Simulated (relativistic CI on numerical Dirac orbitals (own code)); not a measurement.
# Line list: Forbidden lines, Ts85+

Calculated at this level of theory: Dirac-Coulomb-Breit CI, KLI orbitals optimised for each configuration, model QED, unscaled Slater integrals (own radial code, finite nucleus).

CI space (outside the closed core [Ar] 3d10): 4s²4p², 4s²4p4d, 4s4p³, 4s²4d², 4s²4p4f, 4p⁴, 4s4p²4d, 4s²4f², 4s4p²4f, 4s²4d4f, 4p²4d², 4s4p4d², 4p²4f², 4p³4d, 4s4p4d4f, 4p³4f. Levels of other configurations are missing.

```
λ vac (nm)              Lower               Upper  Type   A (s⁻¹)  E lower (eV)  E upper (eV)
   0.58153     4s4p³ ³P°2 [4]  4s4p²4f ³P°0 [120]    E2  5.81e+10       1463.38       3595.40
   0.58267     4s²4p² ³P0 [1]    4s²4p4f ³F2 [15]    E2  6.88e+10          0.00       2127.86
   0.58608    4s4p²4d ³D1 [8]  4s4p4d4f ³D1 [182]    E2  5.09e+10       1779.98       3895.44
   0.61319     4s²4p² ³P0 [1]    4s4p²4d ³D2 [13]    E2  6.14e+10          0.00       2021.94
   0.68514   4s4p²4d ³D2 [10]    4p²4d² ³P0 [124]    E2  6.86e+10       1788.37       3597.99
   0.68910    4s4p²4d ³D1 [8]    4p²4d² ³F2 [112]    E2  2.08e+10       1779.98       3579.19
   0.69233   4s4p²4d ³D2 [10]    4p²4d² ³F2 [112]    E2  4.54e+10       1788.37       3579.19
   0.69328     4s²4p² ³P0 [1]    4s4p²4d ³D2 [10]    E2  2.27e+10          0.00       1788.37
   0.69743     4s²4p² ¹D2 [3]    4s4p²4d ³G4 [41]    E2  1.97e+10       1248.62       3026.34
   0.70197  4s²4p4d ³F°3 [11]  4s4p4d² ³H°5 [102]    E2  1.36e+10       1789.78       3556.00
   0.70245   4s²4p4f ³G3 [14]  4s4p4d4f ³I5 [179]    E2  1.92e+10       2113.77       3878.78
   0.97371     4s²4p² ³P1 [2]     4s²4p² ¹S0 [23]    M1  1.47e+10       1241.67       2514.98
   0.98707     4s²4p² ³P1 [2]     4s²4p² ³P2 [22]    E2  2.84e+09       1241.67       2497.75
   0.98707     4s²4p² ³P1 [2]     4s²4p² ³P2 [22]    M1  7.12e+09       1241.67       2497.75
   0.99256     4s²4p² ¹D2 [3]     4s²4p² ³P2 [22]    E2  6.42e+09       1248.62       2497.75
   0.99256     4s²4p² ¹D2 [3]     4s²4p² ³P2 [22]    M1  7.10e+09       1248.62       2497.75
   0.99297     4s²4p² ³P0 [1]      4s²4p² ¹D2 [3]    E2  3.55e+09          0.00       1248.62
   0.99853     4s²4p² ³P0 [1]      4s²4p² ³P1 [2]    M1  9.33e+09          0.00       1241.67
    1.0071  4s²4p4d ³F°3 [11]   4s²4p4d ³F°4 [40]    M1  7.10e+09       1789.78       3020.84
    1.0126   4s4p²4d ³D3 [12]    4s4p²4d ³G5 [57]    E2  3.33e+09       2006.43       3230.89
```

Terms are leading LS components. Brackets give the number of a level in order of energy, since labels repeat. The list gives strong lines, with weight on those to low levels, among the lowest 200 of 878 levels, so that lines to higher ones, which can be the strongest, are missing. Levels whose partners in the same complex of configurations lie outside the list can be far off, and so can their lines. Rates are taken at the computed energies, electric ones in the length gauge.

At this charge energies of transitions that change n are usually good to better than 1 %, and those within a shell (Δn = 0) to a few per cent.

LS names give the leading component of a level, which can be under half, so a name can repeat, a term be missing and a line seem to break the LS rules.

The run behind this needed 0.96 s on one thread (processor not recorded).
